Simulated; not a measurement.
`OC(F)O[SiH3]` → `OC[SiH](O)F`  (isomerisation)

Calculated with an electronic-structure code (gas phase, PBE0-D4/def2-TZVP geometries, no zero-point term in ΔE). CBS: MP2 limit from def2 TZ/QZ plus the TZ coupled-cluster correction, frozen cores. DFT in def2-TZVPP. One conformer a species, not always the lowest.

```
             level  ΔE (kcal/mol)
           ωB97M-V          -49.1
     CCSD/def2-SVP          -37.3
SCS-MP2/def2-TZVPP          -50.4
SCS-MP2/def2-QZVPP          -52.2
```

(1) What does CCSD(T)/CBS give? (Estimate.)

Largest T1 diagnostic among the species: 0.012.

Answers

(1) Computed: -51.9 kcal/mol. The listed levels differ from it by 2.8, 14.6, 1.5, -0.3 kcal/mol.

In def2-TZVPP, CCSD(T) changes the Hartree–Fock value by −3.7 kcal/mol (the triples alone add +0.2 kcal/mol) and MP2 changes it by −6.5 kcal/mol. At CCSD(T), def2-SVP lies +15.3 kcal/mol from the extrapolated value and def2-TZVPP +2.6 kcal/mol.

CCSD(T)/CBS has its own doubt, a few kJ/mol and more with outer-core shells, so smaller differences from it don't rank the levels.

Wall-clock times of runs on species here (10 atoms): PBE0-D4/def2-TZVPP single point (2 runs), 2.7 to 2.8 s each; CCSD(T)/def2-TZVPP single point (2 runs), 2.6 to 2.7 min each. They ran on 4 threads of Arm Neoverse V1. The hosts were shared with other jobs. The program was a development build.
